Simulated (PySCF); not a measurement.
Shifts of the heteroatoms

Atoms are numbered as in `[CH3:1][CH2:2][C:3](=[O:4])[CH2:5][SiH3:6]` (H(Xn): hydrogen on atom n).

PySCF 2.14.0 with density-fitted response routines calculation with geometry: GFN2-xTB and σ from GIAO-PBE0/pcSseg-1; isolated molecule, equivalent nuclei averaged, no relativistic terms, one conformer.

Problem. What are the 29Si shifts?

Solution. 
```json
{"atoms": "Si6", "environment": "silicon bonded to C, 3 H", "σ (ppm)": "414.9", "δ (ppm)": "-61.1"}
```

Shieldings were converted by a linear fit to measured shifts: 29Si (scatter 8.9 ppm rms, 25.8 ppm with the 6 outliers that the fit left out vs TMS, solution or neat liquid). A few per cent of atoms miss by over 2 rms, more outside the fitted compound classes.

On a 400 MHz spectrometer 29Si resonates near 79.5 MHz, so 1 ppm is 79.5 Hz.

Problem. Where does 17O resonate?

Solution. 
```json
{"atoms": "O4", "environment": "ketone oxygen", "σ (ppm)": "-311.5", "δ (ppm)": "550.4"}
```

Shieldings were converted by a linear fit to measured shifts: 17O: δ = 266.70 − 0.911σ (rms 10.7 ppm, 155 shifts, 12.2 ppm with the 3 outliers that the fit left out vs liquid water, solution or neat liquid). A few per cent of atoms miss by over 2 rms, more outside the fitted compound classes.

On a 500 MHz spectrometer 17O resonates near 67.8 MHz, so 1 ppm is 67.8 Hz.

Timing: the PBE0/pcSseg-1 NMR shielding run behind this (16 atoms in its input) took 16 s on one thread of Intel Xeon 6975P-C, with a peak memory of 0.73 GiB. The host was shared with other jobs, which can slow a run.
